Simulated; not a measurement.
Reactions of `[SnH3][SnH3]`.

Gas-phase electronic energies from the program, PBE0-D4/def2-TZVP geometries. CCSD(T)/CBS is the MP2 limit (def2-TZVPP, def2-QZVPP) plus CCSD(T) − MP2 in def2-TZVPP, frozen cores. This one scheme is used for every species. Functionals use def2-TZVPP. Elements past krypton have def2 core potentials. For Sn outer-core shells are correlated without core-valence functions, which leaves a few kJ/mol of doubt a bond. Each species was taken in one conformer, which may not be the lowest.

| reaction | B2PLYP (eV) |
| --- | --- |
| `[SnH3][SnH3]` + `O=CO` → `O=C[O][SnH3]` + `[SnH4]` | 0.22 |
| `[SnH3][SnH3]` + `C=N` → `C=[N][SnH3]` + `[SnH4]` | 0.78 |
| `[SnH3][SnH3]` + `Fc1ccccc1` → `[SnH3][c]1ccccc1` + `[F][SnH3]` | -0.34 |
| `[SnH3][SnH3]` + H₂O → `[OH][SnH3]` + `[SnH4]` | 0.51 |
| `[SnH3][SnH3]` + `OC(F)(F)F` → `FC(F)(F)[O][SnH3]` + `[SnH4]` | 0.26 |
| `[SnH3][SnH3]` + NH₃ → `[NH2][SnH3]` + `[SnH4]` | 0.80 |
| `[SnH3][SnH3]` + `OCBCl` → `ClB[CH2][SnH3]` + `[OH][SnH3]` | -0.55 |
| `[SnH3][SnH3]` + `BC(=C)CC` → `B[C](=C)[SnH3]` + `C[CH2][SnH3]` | 0.85 |
| `[SnH3][SnH3]` + CH₃OH → `C[O][SnH3]` + `[SnH4]` | 0.54 |
| `[SnH3][SnH3]` + `CNNC` → 2 `C[NH][SnH3]` | -0.51 |

(1) Give the CCSD(T)/CBS values in the same order. (Estimate.)

Largest T1 diagnostic: 0.017, for `O=C[O][SnH3]`.

Results:

(1) The program gave: 0.25, 0.85, -0.41, 0.63, 0.31, 0.88, -0.61, 0.82, 0.60, -0.56 eV.

Wall-clock times of runs on species here: PBE0-D4/def2-TZVP vibrational analysis (21 runs), 0.8 s to 4.7 min each. They ran on 2 to 4 threads of various AMD EPYC, Arm Neoverse and Intel Xeon processors (where recorded), plus one NVIDIA H100 GPU for one of the runs. Some shared hosts and GPUs; development build.
